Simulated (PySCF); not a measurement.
All of these have the formula C5H8O2. Method used: TDDFT PBE0/def2-SVPD, vertical, gas phase, core orbitals frozen in the response in PySCF. Geometries: GFN2-xTB; one conformer of each isolated species. Triplets are in the Tamm–Dancoff approximation.

Problem. Rank by computed lowest singlet excitation energy, lowest first.
A. `O=C(C)[C@H]1CCO1`
B. `C(=C\C(C)=O)/OC`
C. `C=COC(=C)CO`
D. `C/C=C\C(=O)OC`
E. `CO[C@@H]1C=COC1`

Solution. B (4.00 eV), A (4.30 eV), D (4.85 eV), C (5.93 eV), E (6.14 eV).

```json
{"SMILES": "CO/C=C/C(C)=O", "S1 (eV)": "4.00", "T1 (eV)": "3.48", "f (S1)": "0.000", "gap (eV)": "5.98", "first f ≥ 0.01 (nm)": "218", "α (au)": "71.8", "S1 mainly": "H→L (97%)"}
{"SMILES": "CC(=O)[C@H]1CCO1", "S1 (eV)": "4.30", "T1 (eV)": "3.74", "f (S1)": "0.000", "gap (eV)": "6.38", "first f ≥ 0.01 (nm)": "191", "α (au)": "63.4", "S1 mainly": "H→L (91%)"}
{"SMILES": "C/C=C\\C(=O)OC", "S1 (eV)": "4.85", "T1 (eV)": "3.80", "f (S1)": "0.000", "gap (eV)": "6.62", "first f ≥ 0.01 (nm)": "202", "α (au)": "70.7", "S1 mainly": "H-1→L (97%)"}
{"SMILES": "C=COC(=C)CO", "S1 (eV)": "5.93", "T1 (eV)": "4.07", "f (S1)": "0.283", "gap (eV)": "6.69", "first f ≥ 0.01 (nm)": "209", "α (au)": "73.0", "S1 mainly": "H→L (95%)"}
{"SMILES": "CO[C@@H]1C=COC1", "S1 (eV)": "6.14", "T1 (eV)": "4.09", "f (S1)": "0.092", "gap (eV)": "6.94", "first f ≥ 0.01 (nm)": "202", "α (au)": "66.1", "S1 mainly": "H→L (65%)"}
```

H and L stand for HOMO and LUMO.

- `CO/C=C/C(C)=O`: Löwdin shares by element: HOMO oxygen 66% or more, carbon 29% or more; LUMO carbon 56% or more, oxygen 23% or more (atoms not listed hold the other 21%).
- `CC(=O)[C@H]1CCO1`: Löwdin shares by element: HOMO oxygen 59%, carbon 20% or more (atoms not listed hold the other 21%); LUMO carbon 52% or more, oxygen 30% or more (atoms not listed hold the other 18%).
- `C/C=C\C(=O)OC`: Löwdin shares by element: HOMO carbon 73% or more, oxygen 7% or more (atoms not listed hold the other 20%); LUMO carbon 63% or more, oxygen 14% or more (atoms not listed hold the other 23%).
- `C=COC(=C)CO`: Löwdin shares by element: HOMO carbon 54% or more, oxygen 22% or more (atoms not listed hold the other 24%); LUMO carbon 69% or more (atoms not listed hold the other 31%).
- `CO[C@@H]1C=COC1`: Löwdin shares by element: HOMO carbon 56% or more, oxygen 28% or more (atoms not listed hold the other 16%); LUMO carbon 58% or more, oxygen 9% or more (atoms not listed hold the other 33%).

Timing: 5 timed runs behind this (TDDFT PBE0/def2-SVPD; inputs of 15 atoms) took 19 to 34 s of wall time each (median 23 s), on one thread of various AMD EPYC, Arm Neoverse and Intel Xeon processors. The hosts were shared with other jobs, which can slow a run.
